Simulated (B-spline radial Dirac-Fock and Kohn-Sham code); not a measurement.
Magnetic form factor of the 6d shell of Sg²⁺

System: Sg²⁺ in the configuration [Rn] 5f14 6d3 7s1 (predicted ground configuration).

Input of the calculation (task.json; shells as n, l, electrons):

```json
{"items": [{
  "Z": 106,
  "q": 2,
  "cfg": [[1, 0, 2], [2, 0, 2], [2, 1, 6], [3, 0, 2], [3, 1, 6], [3, 2, 10], [4, 0, 2], [4, 1, 6], [4, 2, 10], [4, 3, 14], [5, 0, 2], [5, 1, 6], [5, 2, 10], [5, 3, 14], [6, 0, 2], [6, 1, 6], [6, 2, 3], [7, 0, 1]],
  "A": 269,
  "rrms": 5.9666,
  "do": ["scatter"],
  "s": [0.0, 0.05, 0.1, 0.15, 0.2, 0.25, 0.3, 0.35, 0.4, 0.45, 0.5, 0.6, 0.7, 0.8, 0.9, 1.0, 1.1, 1.2, 1.4, 1.6, 1.8, 2.0, 2.5, 3.0, 3.5, 4.0, 5.0, 6.0],
  "pz": [0, 0.1, 0.2, 0.3, 0.4, 0.5, 0.6, 0.8, 1.0, 1.2, 1.4, 1.6, 1.8, 2.0, 2.5, 3.0, 4.0, 5.0, 7.0, 10.0, 15.0, 20.0, 30.0, 40.0, 60.0, 100.0],
  "hv_scatter": [2000, 5000, 10000, 17479.3, 50000, 100000, 200000, 500000]
}]}
```

Run with: `python xray_run.py task.json out`

These are calculated numbers from a radial finite-basis atomic code; the model is relativistic Hartree-Fock (Dirac-Fock) wave functions, averaged over the configuration. ⟨j_K⟩ is the integral of the 6d radial density with the spherical Bessel function j_K(4πsr), s = sin θ/λ.

| s (Å⁻¹) | ⟨j0⟩ | ⟨j2⟩ | ⟨j4⟩ |
| --- | --- | --- | --- |
| 0 | 1.0000 | 0.0000 | 0.0000 |
| 0.05 | 0.9147 | 0.0335 | 0.0005 |
| 0.1 | 0.6992 | 0.1115 | 0.0063 |
| 0.15 | 0.4423 | 0.1873 | 0.0239 |
| 0.2 | 0.2218 | 0.2267 | 0.0522 |
| 0.25 | 0.0725 | 0.2233 | 0.0827 |
| 0.3 | -0.0079 | 0.1895 | 0.1061 |
| 0.35 | -0.0383 | 0.1426 | 0.1176 |
| 0.4 | -0.0394 | 0.0959 | 0.1172 |
| 0.45 | -0.0271 | 0.0567 | 0.1077 |
| 0.5 | -0.0112 | 0.0277 | 0.0925 |
| 0.6 | 0.0132 | -0.0024 | 0.0575 |
| 0.7 | 0.0216 | -0.0078 | 0.0282 |
| 0.8 | 0.0189 | -0.0028 | 0.0095 |
| 0.9 | 0.0119 | 0.0040 | 0.0003 |
| 1 | 0.0050 | 0.0088 | -0.0023 |
| 1.1 | 0.0003 | 0.0107 | -0.0014 |
| 1.2 | -0.0021 | 0.0103 | 0.0010 |
| 1.4 | -0.0016 | 0.0060 | 0.0053 |
| 1.6 | 0.0012 | 0.0017 | 0.0065 |

Radial moments of the shell: ⟨r²⟩ = 4.836, ⟨r⁴⟩ = 38.66, ⟨r⁶⟩ = 480.3 in powers of bohr.
